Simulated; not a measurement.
Values are calculated unless marked as measured or tabulated.
Hs4+, 104 electrons, occupied as [Xe] 4f14 5d10 5f14 6s1.5 6p6 6d4 7s0.5 (fractional occupations, a model configuration).

Level of theory: Dirac Kohn-Sham, LDA (Slater exchange, Perdew-Wang correlation), spin-unpolarised, spherical densities, point nucleus; open shells are shared between the two j in proportion to 2j + 1 (a radial shooting solver on a logarithmic mesh with Libxc functionals).

Energy parts (eV):
part                       energy
total                 -1168411.76
kinetic                1631098.21
electron-nucleus      -3198937.90
Hartree                 416620.18
exchange-correlation    -17192.25

Orbitals (lengths in bohr, moments of r in powers of bohr):
orbital,occ.,eigenvalue (eV),<r>
1s1/2,2,-174417.6,0.01045
2s1/2,2,-34855.14,0.04299
2p1/2,2,-33736.76,0.03383
2p3/2,4,-24879.30,0.04656
3s1/2,2,-9264.884,0.1135
3p1/2,2,-8766.307,0.1056
3p3/2,4,-6641.638,0.1283
3d3/2,4,-5922.772,0.1095
3d5/2,6,-5544.762,0.1158
4s1/2,2,-2617.688,0.2440
4p1/2,2,-2385.211,0.2404
4p3/2,4,-1788.703,0.2825
4d3/2,4,-1443.415,0.2743
4d5/2,6,-1343.900,0.2857
4f5/2,6,-889.2517,0.2656
4f7/2,8,-860.4325,0.2709
5s1/2,2,-684.7270,0.4864
5p1/2,2,-584.7918,0.4973
5p3/2,4,-418.4854,0.5824
5d3/2,4,-277.8022,0.6221
5d5/2,6,-253.9252,0.6488
5f5/2,6,-91.4440,0.7877
5f7/2,8,-86.8934,0.8073
6s1/2,1.5,-151.0726,1.018
6p1/2,2,-117.4515,1.099
6p3/2,4,-85.4343,1.327
6d3/2,1.6,-47.8620,1.685
6d5/2,2.4,-45.0566,1.770
6f5/2,0,-18.6402,3.170
6f7/2,0,-18.4590,3.213
7s1/2,0.5,-44.0685,2.266
7p1/2,0,-35.3452,2.546
7p3/2,0,-29.5011,2.961

The highest occupied level is 7s1/2 at -44.069 eV. Summed over all electrons, <r^2> = 49.48 bohr^2, which gives a Langevin (diamagnetic) susceptibility term of -39.2 x 10^-6 cm^3/mol.

Timing: the calculation behind this needed 0.34 s (wall time) on one thread (processor not recorded).
